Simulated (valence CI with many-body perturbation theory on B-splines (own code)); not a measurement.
## Forbidden lines of Cn XLI

Computed by configuration interaction combined with many-body perturbation theory (CI+MBPT): four valence electrons over a frozen Dirac-Fock core [Xe] 4f14, radial functions for each j: 9 s, 9 p, 10 d, 8 f, 5 g, 3 h, 1 i, with the one-electron correlation potential Σ1, the two-electron term Σ2, the three-electron term Σ3, Breit, model QED; selected CI, second order for the rest (own B-spline code, finite nucleus).

The last digits are not significant, and no measured levels were compared; by estimate large intervals hold to a few tenths of a per cent, small ones and those within an open d or f shell to about a per cent. The list stops below the first excitations out of the core. Only levels of the ground parity were solved; by the run's estimate the other parity begins above the list, which can be wrong where configurations are misplaced. The start configuration was taken from a lighter ion of the sequence.

Lines 1 to 50 of 103 in falling wavelength, among levels below 1062600 cm⁻¹, chosen from the decays that carry over 1 % of a level's rate. Wavelengths and rates use the calculated energies. Electric multipoles are in the length gauge, E1 and E2 with the static RPA response of the core. S is in atomic units (e²a₀⁴ for E2 and M2, e²a₀⁶ for E3), for M1 in squared Bohr magnetons. Weak lines are less certain than strong ones. Lines between different terms over intervals too small for the method are left out, as are lines whose strength nearly cancels. The highest levels of a list are the least certain.

Levels are named by their leading jj configuration (3d3/2^4 stands for four electrons in 3d with j = 3/2), which in mixed levels can hold well under half, so a name can repeat and another be missing. Letters in brackets count levels of one name in rising energy.

```
λ vac (Å)                      Upper                      Lower  Type   A (s⁻¹)  S (a.u.)
    13140        (5d3/2^3 5d5/2) J=3        (5d3/2^3 5d5/2) J=2    M1  4.00e+00  2.36e+00
     9716      (5d3/2^2 5d5/2^2) J=6      (5d3/2^2 5d5/2^2) J=5    M1  7.05e+00  3.12e+00
     6570        (5d3/2^3 5d5/2) J=3        (5d3/2^3 5d5/2) J=4    M1  2.39e+01  1.76e+00
     2389        (5d3/2^3 5d5/2) J=2        (5d3/2^3 5d5/2) J=1    M1  7.75e+02  1.96e+00
     2183  (5d3/2^2 5d5/2^2) J=2 [d]  (5d3/2^2 5d5/2^2) J=2 [c]    M1  7.10e+02  1.37e+00
     1279  (5d3/2^2 5d5/2^2) J=2 [d]  (5d3/2^2 5d5/2^2) J=2 [b]    M1  3.84e+02  1.49e-01
    861.5  (5d3/2^2 5d5/2^2) J=2 [d]  (5d3/2^2 5d5/2^2) J=3 [a]    M1  8.24e+02  9.76e-02
    728.6  (5d3/2^2 5d5/2^2) J=0 [b]      (5d3/2^2 5d5/2^2) J=1    M1  1.03e+04  1.48e-01
    422.0    (5d3/2 5d5/2^3) J=4 [a]  (5d3/2^2 5d5/2^2) J=4 [c]    M1  1.71e+04  4.29e-01
    418.8    (5d3/2 5d5/2^3) J=3 [a]  (5d3/2^2 5d5/2^2) J=4 [c]    M1  2.28e+04  4.35e-01
    417.6    (5d3/2 5d5/2^3) J=1 [b]  (5d3/2^2 5d5/2^2) J=0 [b]    M1  8.24e+04  6.68e-01
    410.8    (5d3/2 5d5/2^3) J=2 [a]  (5d3/2^2 5d5/2^2) J=2 [d]    M1  1.81e+04  2.33e-01
    401.2    (5d3/2 5d5/2^3) J=3 [b]  (5d3/2^2 5d5/2^2) J=2 [d]    M1  3.07e+04  5.14e-01
    398.0    (5d3/2 5d5/2^3) J=3 [a]  (5d3/2^2 5d5/2^2) J=2 [c]    M1  2.00e+04  3.27e-01
    368.6  (5d3/2^2 5d5/2^2) J=2 [a]        (5d3/2^3 5d5/2) J=3    M1  1.98e+04  1.84e-01
    358.5  (5d3/2^2 5d5/2^2) J=2 [a]        (5d3/2^3 5d5/2) J=2    M1  1.61e+05  1.37e+00
    353.9    (5d3/2 5d5/2^3) J=3 [b]  (5d3/2^2 5d5/2^2) J=4 [c]    M1  9.22e+03  1.06e-01
    353.3  (5d3/2^2 5d5/2^2) J=4 [a]        (5d3/2^3 5d5/2) J=3    M1  6.40e+04  9.42e-01
    352.6    (5d3/2 5d5/2^3) J=3 [a]  (5d3/2^2 5d5/2^2) J=2 [b]    M1  2.54e+04  2.89e-01
    352.1    (5d3/2 5d5/2^3) J=1 [b]  (5d3/2^2 5d5/2^2) J=2 [d]    M1  1.79e+05  8.70e-01
    349.9  (5d3/2^2 5d5/2^2) J=3 [a]        (5d3/2^3 5d5/2) J=3    M1  3.61e+05  4.01e+00
    349.6    (5d3/2 5d5/2^3) J=3 [a]  (5d3/2^2 5d5/2^2) J=4 [b]    M1  5.21e+04  5.78e-01
    349.4    (5d3/2 5d5/2^3) J=3 [c]  (5d3/2^2 5d5/2^2) J=2 [d]    M1  6.69e+04  7.40e-01
    345.7    (5d3/2 5d5/2^3) J=2 [a]  (5d3/2^2 5d5/2^2) J=2 [c]    M1  3.77e+04  2.89e-01
    345.5    (5d3/2 5d5/2^3) J=4 [a]  (5d3/2^2 5d5/2^2) J=3 [b]    M1  1.78e+04  2.45e-01
    340.8  (5d3/2^2 5d5/2^2) J=3 [a]        (5d3/2^3 5d5/2) J=2    M1  2.54e+05  2.61e+00
    338.9    (5d3/2 5d5/2^3) J=3 [b]  (5d3/2^2 5d5/2^2) J=2 [c]    M1  1.53e+04  1.55e-01
    338.8    (5d3/2 5d5/2^3) J=2 [b]  (5d3/2^2 5d5/2^2) J=2 [d]    M1  2.92e+04  2.10e-01
    337.3    (5d3/2 5d5/2^3) J=1 [a]  (5d3/2^2 5d5/2^2) J=2 [b]    M1  4.52e+04  1.93e-01
    335.3  (5d3/2^2 5d5/2^2) J=4 [a]        (5d3/2^3 5d5/2) J=4    M1  5.58e+05  7.02e+00
    334.8        (5d3/2^3 5d5/2) J=1              (5d3/2^4) J=0    M1  6.20e+05  2.59e+00
    326.8        (5d3/2 5d5/2^3) J=5  (5d3/2^2 5d5/2^2) J=4 [b]    M1  2.56e+05  3.65e+00
    325.0    (5d3/2 5d5/2^3) J=4 [a]      (5d3/2^2 5d5/2^2) J=5    M1  5.23e+04  5.99e-01
    321.6    (5d3/2 5d5/2^3) J=1 [a]      (5d3/2^2 5d5/2^2) J=1    M1  3.17e+05  1.17e+00
    319.4      (5d3/2^2 5d5/2^2) J=5        (5d3/2^3 5d5/2) J=4    M1  3.00e+05  3.99e+00
    316.4  (5d3/2^2 5d5/2^2) J=3 [b]        (5d3/2^3 5d5/2) J=3    M1  8.95e+04  7.36e-01
    315.6      (5d3/2^2 5d5/2^2) J=1        (5d3/2^3 5d5/2) J=2    M1  5.50e+05  1.93e+00
    313.3        (5d3/2 5d5/2^3) J=5      (5d3/2^2 5d5/2^2) J=6    M1  1.29e+05  1.62e+00
    312.9    (5d3/2 5d5/2^3) J=3 [c]  (5d3/2^2 5d5/2^2) J=4 [c]    M1  3.13e+05  2.49e+00
    312.8    (5d3/2 5d5/2^3) J=4 [a]  (5d3/2^2 5d5/2^2) J=3 [a]    M1  2.81e+05  2.87e+00
    311.7  (5d3/2^2 5d5/2^2) J=2 [a]        (5d3/2^3 5d5/2) J=1    M1  8.41e+05  4.72e+00
    311.3  (5d3/2^2 5d5/2^2) J=4 [b]        (5d3/2^3 5d5/2) J=3    M1  1.20e+05  1.20e+00
    311.0    (5d3/2 5d5/2^3) J=3 [a]  (5d3/2^2 5d5/2^2) J=3 [a]    M1  4.53e+05  3.54e+00
    310.9    (5d3/2 5d5/2^3) J=2 [a]  (5d3/2^2 5d5/2^2) J=2 [b]    M1  2.81e+05  1.57e+00
    310.5        (5d3/2 5d5/2^3) J=6      (5d3/2^2 5d5/2^2) J=6    M1  2.57e+05  3.70e+00
    310.4    (5d3/2 5d5/2^3) J=4 [b]  (5d3/2^2 5d5/2^2) J=4 [c]    M1  1.92e+05  1.92e+00
    310.1  (5d3/2^2 5d5/2^2) J=0 [a]        (5d3/2^3 5d5/2) J=1    M1  1.34e+06  1.49e+00
    310.1    (5d3/2 5d5/2^3) J=4 [a]  (5d3/2^2 5d5/2^2) J=4 [a]    M1  8.46e+05  8.42e+00
    309.3      (5d3/2^2 5d5/2^2) J=6        (5d3/2^3 5d5/2) J=4    E2  6.13e+02  2.01e-02
    308.9  (5d3/2^2 5d5/2^2) J=3 [b]        (5d3/2^3 5d5/2) J=2    M1  9.80e+03  7.50e-02
```

The calculation behind this took 2.5 min on one thread of Arm Neoverse V1. The host was shared with other jobs.
